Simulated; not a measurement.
A run for the program: R-B3LYP-D3(BJ)/def2-SVP on As4S4 (SMILES S1[As]2S[As]3S[As]2S[As]13).

Input:
```yaml
crystal:
  periodic: [false, false, false]
  atoms:
    - {symbol: As, position_ang: [0.33206314, 0.92742768, -1.71949157]}
    - {symbol: As, position_ang: [-1.39910902, -0.92743538, -1.05326905]}
    - {symbol: S, position_ang: [-0.00000070, 2.35454488, 0.00000024]}
    - {symbol: S, position_ang: [2.19750478, 0.00001694, -0.84563673]}
    - {symbol: As, position_ang: [1.39910942, -0.92743510, 1.05326821]}
    - {symbol: As, position_ang: [-0.33206236, 0.92742797, 1.71949197]}
    - {symbol: S, position_ang: [-0.00000070, -2.35456392, 0.00000034]}
    - {symbol: S, position_ang: [-2.19750457, 0.00001693, 0.84563659]}
basis:
  gaussian:
    orbitals: def2-SVP
hamiltonian:
  xc: b3lyp
  dispersion: d3bj
accuracy: high
phonons: {}
scf: {lower_state_search: off}
```

It printed:

```
WARN dft: RAYON_NUM_THREADS=8 ignored (pool sized by the plan → 8); use --threads N
Functional definition: B3LYP
these checks for a lower state are left out or cut short: stability, starts, cluster_reference, orbital_swaps, neighbouring_geometries, increment
integrals: 0.74 GiB planned
4125 factors; integrals over basis functions are off by at most 3.0e-9 eV
mean field: 3.53 GiB planned
mean field evaluation 1: about -286672.2112 eV, gradient 3.0e1 eV
mean field evaluation 2: about -286667.6928 eV, gradient 5.0e1 eV
mean field evaluation 4: about -286674.1639 eV, gradient 1.1e0 eV
mean field evaluation 8: about -286674.4406 eV, gradient 8.7e-2 eV
mean field evaluation 16: about -286674.4406 eV, gradient 3.1e-5 eV
mean field -286674.44064872 eV, -10535.0913789256 hartree, gradient 1.5e-8 eV, S^2 0.000000; 0 other end points of the search recorded, 0 dependent functions left out
the calculation of the forces begins
reference -286674.44069138 eV, -10535.0913804933 hartree; 98, 98 occupied and 102, 102 virtual orbitals, 4125 factors
these checks for a lower state are left out or cut short: stability, starts, cluster_reference, orbital_swaps, neighbouring_geometries, increment
integrals: 0.74 GiB planned
4125 factors; integrals over basis functions are off by at most 3.0e-9 eV
mean field: 3.52 GiB planned
mean field evaluation 32: about -286674.4407 eV, gradient 4.3e-8 eV
mean field -286674.44068449 eV, -10535.0913802401 hartree, gradient 1.1e-8 eV, S^2 0.000000; 0 other end points of the search recorded, 0 dependent functions left out
the calculation of the forces begins
reference -286674.44072715 eV, -10535.0913818079 hartree; 98, 98 occupied and 102, 102 virtual orbitals, 4125 factors
these checks for a lower state are left out or cut short: stability, starts, cluster_reference, orbital_swaps, neighbouring_geometries, increment
integrals: 0.74 GiB planned
4125 factors; integrals over basis functions are off by at most 3.0e-9 eV
mean field: 3.52 GiB planned
mean field -286674.44055386 eV, -10535.0913754396 hartree, gradient 1.1e-8 eV, S^2 0.000000; 0 other end points of the search recorded, 0 dependent functions left out
the calculation of the forces begins
reference -286674.44059652 eV, -10535.0913770073 hartree; 98, 98 occupied and 102, 102 virtual orbitals, 4125 factors
these checks for a lower state are left out or cut short: stability, starts, cluster_reference, orbital_swaps, neighbouring_geometries, increment
integrals: 0.74 GiB planned
4125 factors; integrals over basis functions are off by at most 3.0e-9 eV
mean field: 3.52 GiB planned
mean field -286674.44077103 eV, -10535.0913834202 hartree, gradient 1.2e-8 eV, S^2 0.000000; 0 other end points of the search recorded, 0 dependent functions left out
the calculation of the forces begins
reference -286674.44081369 eV, -10535.0913849880 hartree; 98, 98 occupied and 102, 102 virtual orbitals, 4125 factors
these checks for a lower state are left out or cut short: stability, starts, cluster_reference, orbital_swaps, neighbouring_geometries, increment
integrals: 0.74 GiB planned
4125 factors; integrals over basis functions are off by at most 3.0e-9 eV
mean field: 3.53 GiB planned
mean field evaluation 64: about -286674.4405 eV, gradient 3.4e-3 eV
mean field -286674.44046905 eV, -10535.0913723227 hartree, gradient 1.1e-8 eV, S^2 0.000000; 0 other end points of the search recorded, 0 dependent functions left out
the calculation of the forces begins
reference -286674.44051171 eV, -10535.0913738904 hartree; 98, 98 occupied and 102, 102 virtual orbitals, 4125 factors
these checks for a lower state are left out or cut short: stability, starts, cluster_reference, orbital_swaps, neighbouring_geometries, increment
integrals: 0.74 GiB planned
4125 factors; integrals over basis functions are off by at most 3.0e-9 eV
mean field: 3.52 GiB planned
mean field -286674.44035729 eV, -10535.0913682156 hartree, gradient 1.2e-8 eV, S^2 0.000000; 0 other end points of the search recorded, 0 dependent functions left out
the calculation of the forces begins
reference -286674.44039995 eV, -10535.0913697832 hartree; 98, 98 occupied and 102, 102 virtual orbitals, 4125 factors
these checks for a lower state are left out or cut short: stability, starts, cluster_reference, orbital_swaps, neighbouring_geometries, increment
integrals: 0.74 GiB planned
4125 factors; integrals over basis functions are off by at most 3.0e-9 eV
mean field: 3.52 GiB planned
mean field -286
[...]
orbital_swaps, neighbouring_geometries, increment
integrals: 0.74 GiB planned
4125 factors; integrals over basis functions are off by at most 3.0e-9 eV
mean field: 3.52 GiB planned
mean field evaluation 192: about -286674.1667 eV, gradient 6.2e-1 eV
mean field -286674.44038955 eV, -10535.0913694010 hartree, gradient 1.2e-8 eV, S^2 0.000000; 0 other end points of the search recorded, 0 dependent functions left out
the calculation of the forces begins
reference -286674.44043220 eV, -10535.0913709687 hartree; 98, 98 occupied and 102, 102 virtual orbitals, 4125 factors
these checks for a lower state are left out or cut short: stability, starts, cluster_reference, orbital_swaps, neighbouring_geometries, increment
integrals: 0.74 GiB planned
4125 factors; integrals over basis functions are off by at most 3.0e-9 eV
mean field: 3.52 GiB planned
mean field -286674.44090716 eV, -10535.0913884228 hartree, gradient 1.1e-8 eV, S^2 0.000000; 0 other end points of the search recorded, 0 dependent functions left out
the calculation of the forces begins
reference -286674.44094982 eV, -10535.0913899906 hartree; 98, 98 occupied and 102, 102 virtual orbitals, 4125 factors
these checks for a lower state are left out or cut short: stability, starts, cluster_reference, orbital_swaps, neighbouring_geometries, increment
integrals: 0.74 GiB planned
4125 factors; integrals over basis functions are off by at most 3.0e-9 eV
mean field: 3.52 GiB planned
mean field evaluation 224: about -286674.4403 eV, gradient 1.1e-8 eV
mean field -286674.44031646 eV, -10535.0913667151 hartree, gradient 1.1e-8 eV, S^2 0.000000; 0 other end points of the search recorded, 0 dependent functions left out
the calculation of the forces begins
reference -286674.44035912 eV, -10535.0913682828 hartree; 98, 98 occupied and 102, 102 virtual orbitals, 4125 factors
these checks for a lower state are left out or cut short: stability, starts, cluster_reference, orbital_swaps, neighbouring_geometries, increment
integrals: 0.74 GiB planned
4125 factors; integrals over basis functions are off by at most 3.0e-9 eV
mean field: 3.53 GiB planned
mean field -286674.44062985 eV, -10535.0913782319 hartree, gradient 1.1e-8 eV, S^2 0.000000; 0 other end points of the search recorded, 0 dependent functions left out
the calculation of the forces begins
reference -286674.44067251 eV, -10535.0913797997 hartree; 98, 98 occupied and 102, 102 virtual orbitals, 4125 factors
these checks for a lower state are left out or cut short: stability, starts, cluster_reference, orbital_swaps, neighbouring_geometries, increment
integrals: 0.74 GiB planned
4125 factors; integrals over basis functions are off by at most 3.0e-9 eV
mean field: 3.53 GiB planned
mean field -286674.44062978 eV, -10535.0913782296 hartree, gradient 1.2e-8 eV, S^2 0.000000; 0 other end points of the search recorded, 0 dependent functions left out
the calculation of the forces begins
reference -286674.44067244 eV, -10535.0913797973 hartree; 98, 98 occupied and 102, 102 virtual orbitals, 4125 factors
these checks for a lower state are left out or cut short: stability, starts, cluster_reference, orbital_swaps, neighbouring_geometries, increment
integrals: 0.74 GiB planned
4125 factors; integrals over basis functions are off by at most 3.0e-9 eV
mean field: 3.53 GiB planned
mean field evaluation 256: about -286674.4405 eV, gradient 1.1e-8 eV
mean field -286674.44050866 eV, -10535.0913737784 hartree, gradient 1.1e-8 eV, S^2 0.000000; 0 other end points of the search recorded, 0 dependent functions left out
the calculation of the forces begins
reference -286674.44055132 eV, -10535.0913753461 hartree; 98, 98 occupied and 102, 102 virtual orbitals, 4125 factors
these checks for a lower state are left out or cut short: stability, starts, cluster_reference, orbital_swaps, neighbouring_geometries, increment
integrals: 0.74 GiB planned
4125 factors; integrals over basis functions are off by at most 3.0e-9 eV
mean field: 3.53 GiB planned
mean field -286674.44073710 eV, -10535.0913821734 hartree, gradient 1.2e-8 eV, S^2 0.000000; 0 other end points of the search recorded, 0 dependent functions left out
the calculation of the forces begins
reference -286674.44077976 eV, -10535.0913837411 hartree; 98, 98 occupied and 102, 102 virtual orbitals, 4125 factors
these checks for a lower state are left out or cut short: stability, starts, cluster_reference, orbital_swaps, neighbouring_geometries, increment
integrals: 0.74 GiB planned
4125 factors; integrals over basis functions are off by at most 3.0e-9 eV
mean field: 3.53 GiB planned
mean field -286674.44062102 eV, -10535.0913779075 hartree, gradient 1.1e-8 eV, S^2 0.000000; 0 other end points of the search recorded, 0 dependent functions left out
the calculation of the forces begins
reference -286674.44066368 eV, -10535.0913794752 hartree; 98, 98 occupied and 102, 102 virtual orbitals, 4125 factors
these checks for a lower state are left out or cut short: stability, starts, cluster_reference, orbital_swaps, neighbouring_geometries, increment
integrals: 0.74 GiB planned
4125 factors; integrals over basis functions are off by at most 3.0e-9 eV
mean field: 3.52 GiB planned
mean field evaluation 288: about -286674.4406 eV, gradient 1.1e-7 eV
mean field -286674.44062099 eV, -10535.0913779064 hartree, gradient 1.1e-8 eV, S^2 0.000000; 0 other end points of the search recorded, 0 dependent functions left out
the calculation of the forces begins
reference -286674.44066365 eV, -10535.0913794741 hartree; 98, 98 occupied and 102, 102 virtual orbitals, 4125 factors
these checks for a lower state are left out or cut short: stability, starts, cluster_reference, orbital_swaps, neighbouring_geometries, increment
integrals: 0.74 GiB planned
4125 factors; integrals over basis functions are off by at most 3.0e-9 eV
mean field: 3.52 GiB planned
mean field -286674.44039798 eV, -10535.0913697111 hartree, gradient 1.1e-8 eV, S^2 0.000000; 0 other end points of the search recorded, 0 dependent functions left out
the calculation of the forces begins
reference -286674.44044064 eV, -10535.0913712788 hartree; 98, 98 occupied and 102, 102 virtual orbitals, 4125 factors
these checks for a lower state are left out or cut short: stability, starts, cluster_reference, orbital_swaps, neighbouring_geometries, increment
integrals: 0.74 GiB planned
4125 factors; integrals over basis functions are off by at most 3.0e-9 eV
mean field: 3.53 GiB planned
mean field -286674.44084552 eV, -10535.0913861577 hartree, gradient 1.2e-8 eV, S^2 0.000000; 0 other end points of the search recorded, 0 dependent functions left out
the calculation of the forces begins
reference -286674.44088818 eV, -10535.0913877254 hartree; 98, 98 occupied and 102, 102 virtual orbitals, 4125 factors
Total energy: -286676.11076105 eV, -10535.1527544215 hartree
Atom 0 at     0.332063     0.927428    -1.719492 Å, force    -0.000064     0.000111     0.000202 eV/Å
Atom 1 at    -1.399109    -0.927435    -1.053269 Å, force     0.000180    -0.000179    -0.000229 eV/Å
Atom 2 at    -0.000001     2.354545     0.000000 Å, force     0.000000     0.000209    -0.000000 eV/Å
Atom 3 at     2.197505     0.000017    -0.845637 Å, force     0.000087     0.000011    -0.000246 eV/Å
Atom 4 at     1.399109    -0.927435     1.053268 Å, force    -0.000180    -0.000179     0.000229 eV/Å
Atom 5 at    -0.332062     0.927428     1.719492 Å, force     0.000064     0.000111    -0.000202 eV/Å
Atom 6 at    -0.000001    -2.354564     0.000000 Å, force     0.000000    -0.000095     0.000000 eV/Å
Atom 7 at    -2.197505     0.000017     0.845637 Å, force    -0.000087     0.000011     0.000246 eV/Å
Dipole moment:     0.000000     0.000000     0.000000 e Å
Vibrations: 105.64 148.63 164.09 164.09 177.25 183.21 221.66 221.66 225.96 226.58 308.16 341.66 341.67 353.43 370.04 371.38 375.42 375.42 cm⁻¹, zero-point energy 0.289872 eV
Checks for a lower state left out: stability, starts, cluster_reference, orbital_swaps, neighbouring_geometries, increment
```

Self-consistency was reached.

Cost: about 29 core-minutes (a rough figure).
